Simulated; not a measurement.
Question: The mean radii <r> (bohr) of the occupied orbitals of an atom or ion are listed with their occupations. Calculated with a radial shooting solver on a logarithmic mesh with Libxc functionals: scalar-relativistic Kohn-Sham, BP86, spin-polarised, spherical densities, finite nucleus; Fermi nuclear charge, rms radius of each element as measured or else 0.836 A^(1/3) + 0.57 fm.

| orbital | occ. | <r> |
|---|---|---|
| 1s down | 1 | 0.01301 |
| 1s up | 1 | 0.01301 |
| 2s up | 1 | 0.05459 |
| 2s down | 1 | 0.05459 |
| 2p up | 3 | 0.05131 |
| 2p down | 3 | 0.05131 |
| 3s up | 1 | 0.1409 |
| 3s down | 1 | 0.1409 |
| 3p up | 3 | 0.1459 |
| 3p down | 3 | 0.1458 |
| 3d up | 5 | 0.1329 |
| 3d down | 5 | 0.1329 |
| 4s up | 1 | 0.3041 |
| 4s down | 1 | 0.3041 |
| 4p up | 3 | 0.3288 |
| 4p down | 3 | 0.3288 |
| 4d up | 5 | 0.3406 |
| 4d down | 5 | 0.3405 |
| 4f up | 7 | 0.3339 |
| 4f down | 7 | 0.3338 |
| 5s up | 1 | 0.6271 |
| 5s down | 1 | 0.6254 |
| 5p up | 3 | 0.7077 |
| 5p down | 3 | 0.7053 |
| 5d up | 5 | 0.8260 |
| 5d down | 5 | 0.8231 |
| 6s up | 1 | 1.382 |
| 6s down | 1 | 1.396 |
| 6p up | 3 | 1.719 |
| 6p down | 3 | 1.754 |
| 5f up | 7 | 1.304 |

Name the element and its charge. Open shells, if any, are filled with parallel spins first.

Answer: Z = 95, americium, charge +2: Am2+ in [Rn] 5f7. The 1s radius gives Z: for a bare nucleus <r> = (2 gamma + 1)/(2Z) with gamma = sqrt(1 - (Z/c)^2), 0.01285 bohr for Z = 95, and screening makes it slightly larger (0.01301 here). The occupations add up to 93, and the charge is Z minus that.

The calculation behind this took 0.34 s of wall time on one thread (processor not recorded).
